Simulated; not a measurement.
Born–Oppenheimer molecular dynamics of CH$_{4}$BNSSi (9 atoms, charge 0, multiplicity 1). It starts from a relaxed structure.

These are results of UKS PBE0-D4/STO-3G, not measurements.

```yaml
ensemble: NVT, Langevin thermostat
time_step: 1 fs
steps_asked: 363
set_temperature: 400 K
friction: 0.005 /fs
temperature_schedule: 90 steps to 400 K, then 272 steps to 1200 K
seed: 715636
```

Frames 20 fs apart, positions in Å.

Velocities at 20 fs (Å/ps):

```
B 1.30 0.83 -7.75
Si 1.20 -2.83 4.17
S 1.81 1.67 -0.60
C -3.27 1.95 1.51
N -5.72 -0.24 -3.56
H 7.18 -4.81 7.85
H -6.72 9.50 -18.41
H 15.72 3.84 -2.87
H 3.41 -37.09 -20.71
```

```xyz
9
Properties=species:S:1:pos:R:3 time_fs=20 energy_less_start_eV=0.215 T=231
B -1.177 0.637 0.435
Si 0.237 -0.653 0.828
S 0.955 -1.445 -1.046
C 1.042 0.026 -1.938
N 1.306 1.044 -2.512
H -1.700 0.613 -0.671
H -1.591 1.348 1.349
H -0.339 -1.842 1.397
H 1.280 -0.214 1.729
9
Properties=species:S:1:pos:R:3 time_fs=40 energy_less_start_eV=0.286 T=215
B -1.178 0.606 0.389
Si 0.246 -0.684 0.882
S 0.991 -1.412 -1.046
C 1.056 0.060 -1.895
N 1.151 1.032 -2.594
H -1.540 0.437 -0.776
H -1.530 1.546 1.087
H -0.324 -1.861 1.564
H 1.417 -0.172 1.649
9
Properties=species:S:1:pos:R:3 time_fs=60 energy_less_start_eV=0.173 T=304
B -1.173 0.540 0.364
Si 0.233 -0.698 0.878
S 1.053 -1.422 -0.984
C 1.074 0.086 -1.843
N 0.981 0.993 -2.620
H -1.886 0.393 -0.540
H -1.300 1.457 1.054
H -0.166 -1.902 1.581
H 1.238 -0.060 1.621
9
Properties=species:S:1:pos:R:3 time_fs=80 energy_less_start_eV=0.292 T=221
B -1.294 0.570 0.483
Si 0.225 -0.713 0.869
S 1.139 -1.427 -0.925
C 1.008 -0.035 -1.863
N 0.881 0.931 -2.544
H -2.056 0.241 -0.271
H -1.421 1.618 0.850
H -0.288 -1.913 1.458
H 1.335 -0.130 1.711
9
Properties=species:S:1:pos:R:3 time_fs=100 energy_less_start_eV=0.281 T=238
B -1.317 0.489 0.517
Si 0.169 -0.665 0.892
S 1.249 -1.453 -0.891
C 0.937 -0.089 -1.920
N 0.813 0.933 -2.568
H -2.366 0.153 0.132
H -1.207 1.564 0.922
H -0.362 -1.849 1.532
H 1.149 -0.219 1.825
9
Properties=species:S:1:pos:R:3 time_fs=120 energy_less_start_eV=0.301 T=197
B -1.362 0.555 0.516
Si 0.173 -0.702 0.877
S 1.281 -1.355 -0.854
C 0.936 -0.049 -1.883
N 0.782 0.871 -2.614
H -2.305 0.046 -0.029
H -1.343 1.762 0.721
H -0.119 -1.963 1.540
H 1.085 0.070 1.624
9
Properties=species:S:1:pos:R:3 time_fs=140 energy_less_start_eV=0.351 T=256
B -1.359 0.390 0.470
Si 0.175 -0.641 0.862
S 1.233 -1.289 -0.862
C 0.943 0.090 -1.821
N 0.753 0.881 -2.711
H -2.306 0.085 -0.209
H -1.390 1.491 0.973
H -0.351 -1.836 1.417
H 1.153 -0.024 1.852
9
Properties=species:S:1:pos:R:3 time_fs=160 energy_less_start_eV=0.218 T=298
B -1.452 0.361 0.503
Si 0.223 -0.614 0.946
S 1.213 -1.286 -0.893
C 0.927 0.117 -1.876
N 0.740 0.929 -2.743
H -2.120 -0.040 -0.358
H -1.948 1.213 1.159
H 0.007 -1.813 1.802
H 1.124 0.132 1.708
9
Properties=species:S:1:pos:R:3 time_fs=180 energy_less_start_eV=0.293 T=403
B -1.522 0.130 0.565
Si 0.259 -0.585 0.922
S 1.166 -1.300 -0.872
C 0.875 -0.029 -1.966
N 0.669 0.924 -2.662
H -2.023 0.058 -0.424
H -2.028 0.761 1.334
H 0.201 -1.743 1.757
H 1.079 0.563 1.424
9
Properties=species:S:1:pos:R:3 time_fs=200 energy_less_start_eV=0.186 T=408
B -1.609 -0.025 0.628
Si 0.276 -0.520 0.879
S 1.181 -1.378 -0.859
C 0.796 -0.054 -1.924
N 0.568 0.888 -2.617
H -2.053 0.230 -0.396
H -2.254 -0.070 1.541
H 0.400 -1.629 1.790
H 1.218 0.446 1.377
9
Properties=species:S:1:pos:R:3 time_fs=220 energy_less_start_eV=0.280 T=388
B -1.637 -0.132 0.715
Si 0.263 -0.475 0.906
S 1.195 -1.397 -0.843
C 0.796 -0.097 -1.799
N 0.502 0.782 -2.556
H -2.123 0.428 -0.284
H -2.434 -0.504 1.560
H 0.502 -1.365 2.046
H 0.895 0.751 1.298
9
Properties=species:S:1:pos:R:3 time_fs=240 energy_less_start_eV=0.453 T=298
B -1.642 -0.210 0.740
Si 0.274 -0.400 0.971
S 1.180 -1.435 -0.724
C 0.785 -0.079 -1.797
N 0.439 0.810 -2.530
H -2.113 0.494 -0.193
H -2.456 -0.633 1.578
H 0.687 -1.314 2.010
H 0.877 0.991 0.983
```

Of the whole run (363 fs, mean temperature of the second half 459 K): The schedule's set-point averaged 937 K over the second half and the system 459 K, so it lags behind the ramp. A run of 0.36 ps of so small a system gives no equilibrium averages. Limits of this set-up: minimal basis.

The run took 16 min on 1 thread of Arm Neoverse V2 (shared host), peak memory 0.13 GiB.
